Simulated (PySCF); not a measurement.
C5H12Si, SMILES C[C@H]1CC[Si@@H]1C.

Geometry optimised at PBE0-D3(BJ)/def2-SVP. The structure was generated by enumeration; whether it is a known compound was not checked.

Two levels are set side by side: TDA-PBE/def2-SVPD (PySCF) and TDA-B3LYP/def2-SVPD (PySCF). Vertical, same geometry. The lowest singlet is HOMO→LUMO+1 53 %, HOMO→LUMO 45 % with PBE and HOMO→LUMO+1 51 %, HOMO→LUMO 45 % with the other functional; states are paired by order. Differences are taken from unrounded values.

```tsv
quantity	TDA-PBE
lowest singlet excitation (eV)	6.25
lowest triplet excitation (TDA) (eV)	5.98
```

Q: These are the TDA-PBE values. What does TDA-B3LYP give? (The exact figures need the calculation; the answer reports its results.)

A: 
```tsv
quantity	TDA-B3LYP	TDA-PBE minus TDA-B3LYP
lowest singlet excitation (eV)	6.73	-0.48
lowest triplet excitation (TDA) (eV)	6.41	-0.43
```

A lower first singlet is the usual sign of a functional without exact exchange. Differences between two approximate levels are no errors against the true value.

Rough cost on one machine, each run with all the roots and properties that it gave: TDA-B3LYP against TDA-PBE about 3 times.
